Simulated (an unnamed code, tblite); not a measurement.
Two members of one family (Series Ni(dadMe)X2), computed with the unnamed code in the gas phase. The two geometries come from different levels. Binding counts from free atoms in the multiplicity of their measured ground term, without zero-point energy. Singlets are spin-restricted. Sets without diffuse functions give affinities that are too small. Names give formal oxidation states. A dash marks a value that wasn't run or was left out as unsound. The structures are stationary points that may keep the symmetry of their start. Remarks come from the PBE and PBE0 runs and from stability tests at other levels; not every state was tested. A HOMO above zero means that the electron is unbound at that level and held by the basis, or that self-interaction error raises the level; the energy of removing that electron tells which.

First: Ni(dadMe)(CCH)2 (singlet, charge 0, PBE0-D4/def2-SVP geometry).

```xyz
21

Ni    0.2895   -0.2760   -0.4532
N    -1.1167   -0.6564    0.8304
C    -1.8486   -1.8894    0.9417
C    -1.3697    0.3262    1.6171
C    -0.5633    1.5187    1.4045
N     0.2943    1.4413    0.4516
C     1.1487    2.5563    0.1443
H    -2.3302   -2.1028   -0.0230
H    -2.5949   -1.8580    1.7513
H    -1.1355   -2.7111    1.1003
H    -2.1373    0.2763    2.4021
H    -0.6894    2.4215    2.0190
H     0.9596    3.4190    0.8042
H     2.1961    2.2299    0.2205
H     1.0046    2.8322   -0.9094
C     1.6071    0.1460   -1.6340
C     2.4941    0.4934   -2.4017
H     3.2731    0.7765   -3.0863
C     0.2421   -1.9096   -1.2516
C     0.1632   -3.0286   -1.7405
H     0.1130   -4.0053   -2.1873
```

```csv
level,HOMO (eV),LUMO (eV),gap (eV),vertical IE (eV),vertical EA (eV),binding per atom (eV)
PBE-D4/def2-SVP,-4.62,-3.66,0.96,–,–,4.68
PBE-D4/def2-TZVP,-4.85,-3.81,1.03,7.37,1.49,4.59
revPBE-D4/def2-TZVP,-4.76,-3.73,1.03,–,–,4.46
r2SCAN-D4/def2-TZVP,-5.01,-3.81,1.20,7.35,1.57,4.43
PBE0-D4/def2-TZVP,-6.09,-3.20,2.89,7.52,1.72,4.41
```

Metal–donor distances: 2 × N 1.94 Å, 2 × C 1.82 Å. The relaxed triplet lies at 1.05 eV (PBE0-D4/def2-TZVP) to 1.24 eV (PBE-D4/def2-TZVP) from the singlet. Remarks: restricted SCF unstable in HF, HOMO above zero (-1 doublet).

Second: Ni(dadMe)Me2 (singlet, charge 0, PBE-D4/def2-SVP geometry).

```xyz
23

Ni    0.075   -0.287    0.513
N     1.155    0.592   -0.847
C     2.568    0.897   -0.774
C     0.454    1.098   -1.838
C    -0.950    0.791   -1.810
N    -1.360    0.159   -0.732
C    -2.743   -0.260   -0.653
H     2.789    1.412    0.184
H     2.912    1.536   -1.616
H     3.157   -0.043   -0.763
H     0.908    1.723   -2.631
H    -1.632    1.055   -2.641
H    -3.348    0.097   -1.514
H    -2.790   -1.368   -0.617
H    -3.197    0.099    0.293
C    -1.094   -0.781    1.955
H    -1.870    0.012    2.034
H    -0.625   -0.912    2.950
H    -1.595   -1.740    1.690
C     1.555   -0.933    1.554
H     2.336   -1.296    0.850
H     1.316   -1.754    2.258
H     1.980   -0.097    2.153
```

Task: What does the change do? Estimate second minus first.

Result: 
| level | Δ HOMO (eV) | Δ LUMO (eV) | Δ gap (eV) | Δ vertical IE (eV) | Δ vertical EA (eV) | Δ binding per atom (eV) |
| --- | --- | --- | --- | --- | --- | --- |
| PBE-D4/def2-SVP | 0.80 | 0.51 | -0.28 | – | – | -0.47 |
| PBE-D4/def2-TZVP | 0.71 | 0.48 | -0.23 | -0.36 | -0.58 | -0.45 |
| revPBE-D4/def2-TZVP | 0.71 | 0.48 | -0.23 | – | – | -0.42 |
| r2SCAN-D4/def2-TZVP | 0.70 | 0.49 | -0.21 | -0.65 | -0.59 | -0.40 |
| PBE0-D4/def2-TZVP | 0.37 | 0.51 | 0.13 | -1.21 | -0.49 | -0.42 |

Metal–donor distances: 2 × N 1.95 Å, 2 × C 1.92 Å. The relaxed triplet lies at 0.15 eV (PBE0-D4/def2-TZVP) to 0.74 eV (PBE-D4/def2-TZVP) from the singlet. Remarks: restricted SCF unstable in HF, HOMO above zero (-1 doublet).

Timing: 52 timed runs behind this (inputs of 21 to 23 atoms) took up to 3.8 min of wall time each (median 9.5 s), on 1 to 4 threads of AMD EPYC 9R45 or Intel Xeon 6975P-C. For example: PBE-D4/def2-SVP single point in the unnamed code (2 runs, 21 to 23 atoms), 1.6 to 3.4 s each on 4 threads; PBE-D4/def2-TZVP single point in the unnamed code (8 runs, 21 to 23 atoms), 3.2 to 13 s each on 4 threads; revPBE-D4/def2-TZVP single point in the unnamed code (4 runs, 21 to 23 atoms), 3.1 to 11 s each on 4 threads; PBE0-D4/def2-SVP relaxation in the unnamed code (21 atoms), 17 s on 4 threads; PBE-D4/def2-SVP relaxation in the unnamed code (23 atoms), 19 s on 4 threads; PBE0-D4/def2-TZVP single point in the unnamed code (8 runs, 21 to 23 atoms), 11 s to 3.8 min each on 4 threads. This isn't a like-for-like benchmark. The hosts were shared with other jobs. The unnamed code was a development build.
